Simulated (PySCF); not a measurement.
**Electron correlation in Ra⁷⁴⁺ (radium, charge +74)**

[Ne] 3s2 3p2, high-spin 3P determinant. Computed with PySCF 2.14 in an uncontracted even-tempered set (17 s from 25 bohr⁻², ratio 2.5; 12 p from 32 bohr⁻², ratio 2.5; 4 d from 120 bohr⁻², ratio 2.7; 4 f from 180 bohr⁻², ratio 2.7), with the spin-free X2C one-electron Hamiltonian (Gaussian nucleus). Frozen: 1s2; 12 electrons correlated; the 17 highest virtual orbitals of each spin left out.

```json
{"level": "CCSD", "correlation energy (mhartree)": "-563.45"}
{"level": "(T)", "correlation energy (mhartree)": "-0.27"}
{"level": "CCSD(T)", "correlation energy (mhartree)": "-563.72"}
```

Diagnostics: T1 = 0.00015, D1 = 0.0007, largest double amplitude 0.021.

Spin-orbit coupling is strong in this species (close to jj coupling), so the high-spin LS determinant is a model state, not a physical level.

Cost of the coupled-cluster step: about 50 core-seconds, for 12 correlated electrons.

Iterations:

```
CC2 = 0
CCSD nocc = (np.int64(7), np.int64(5)), nmo = (83, 83)
frozen orbitals [[0, 84, 85, 86, 87, 88, 89, 90, 91, 92, 93, 94, 95, 96, 97, 98, 99, 100], [0, 84, 85, 86, 87, 88, 89, 90, 91, 92, 93, 94, 95, 96, 97, 98, 99, 100]]
max_cycle = 100
direct = 0
conv_tol = 1e-08
conv_tol_normt = 1e-06
diis_space = 8
diis_start_cycle = 0
Init t2, MP2 energy = -0.554387337461302
Init E_corr(UCCSD) = -0.554387337461308
cycle = 1  E_corr(UCCSD) = -0.562340254899441  dE = -0.00795291744  norm(t1,t2) = 0.00334741
cycle = 2  E_corr(UCCSD) = -0.563308811554786  dE = -0.000968556655  norm(t1,t2) = 0.000436749
cycle = 3  E_corr(UCCSD) = -0.563445933732673  dE = -0.000137122178  norm(t1,t2) = 6.05743e-05
cycle = 4  E_corr(UCCSD) = -0.563445262039296  dE = 6.71693377e-07  norm(t1,t2) = 1.46544e-06
cycle = 5  E_corr(UCCSD) = -0.563445265694387  dE = -3.65509056e-09  norm(t1,t2) = 2.50978e-08
UCCSD converged
E(UCCSD) = -17849.34559770501  E_corr = -0.5634452656943867
UCCSD(T) correction = -0.000270940535668998
```

At this charge the one-electron X2C treatment keeps the bare 1/r₁₂, with no two-electron picture change or Breit term. The effect here is smaller than on the frozen 1s shell; and a scalar Hamiltonian misses the large spin-orbit splitting of the p shells, which matters for ns² → np² pairs.

Spin-orbit coupling is strong in this species, so the high-spin LS determinant is a model state.
